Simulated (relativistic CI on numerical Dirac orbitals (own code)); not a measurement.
Radial Dirac CI calculation of Sb I.

Command:

```sh
python run_levels.py task.json out
```

Input:

```
atom Sb  Z=51  charge=0  electrons=51
nucleus A=121  rms_radius_fm=4.6802
hamiltonian dirac-coulomb  breit=on  qed=on  c_scale=1
orbitals kli  potential=per-configuration
slater_scale 1
correlation none
mixing on
grid step=0.0125 r_max=30.18
scf mixing=0.4 start=green max_iterations=54 tolerance=2e-08 node_fill=0.05
configurations
  [Kr] 4d10 5s2 5p3
end
```

Output:

```
SCF 1: [Kr] 4d10 5s2 5p3
 iter      energy (Ha)   residual   last orbital (Ha)
    1     -6477.993000   8.84e-01     -0.27048
    2     -6480.110071   3.76e-01     -0.24586
    3     -6480.444444   1.51e-01     -0.26715
    4     -6480.493945   1.97e-02     -0.28452
    5     -6480.494583   1.85e-03     -0.28413
    6     -6480.494676   3.26e-04     -0.28517
    7     -6480.494641   5.30e-05     -0.28534
    8     -6480.494654   5.33e-06     -0.28532
    9     -6480.494654   1.54e-06     -0.28532
   10     -6480.494654   3.79e-08     -0.28532
   11     -6480.494654   1.38e-08     -0.28532
orbital energies (Ha): 4s -5.5711  4p1/2 -4.0634  4p3/2 -3.7531  4d3/2 -1.3715  4d5/2 -1.3266  5s -0.5792  5p1/2 -0.3064  5p3/2 -0.2853
configuration averages (Ha): Dirac-Coulomb, Breit, QED
  5p3                          -6480.494654    4.733264    3.156950
levels: no., configuration, term, J, E (cm-1), weight
   1 5p3                    4S*  3/2              0.0  0.98
   2 5p3                    2D*  3/2          11921.0  0.90
   3 5p3                    2D*  5/2          13104.3  1.00
   4 5p3                    2P*  1/2          21379.6  1.00
   5 5p3                    2P*  3/2          23255.4  0.88
lowest total energy -6472.664149 Ha
end: converged
```

Against the reference input this run has: end of the grid at 30.18 bohr. The reference run ends at -6472.664149 Ha with Breit and QED terms. The iteration limit was 54 against 150. The change (end of the grid at 30.18 bohr) leaves the energy and the levels as they were.

With so few configurations and no correlation, terms lie too far apart (by 10 to 50 % or more near neutrality), their order can be wrong, and levels of other configurations are missing.
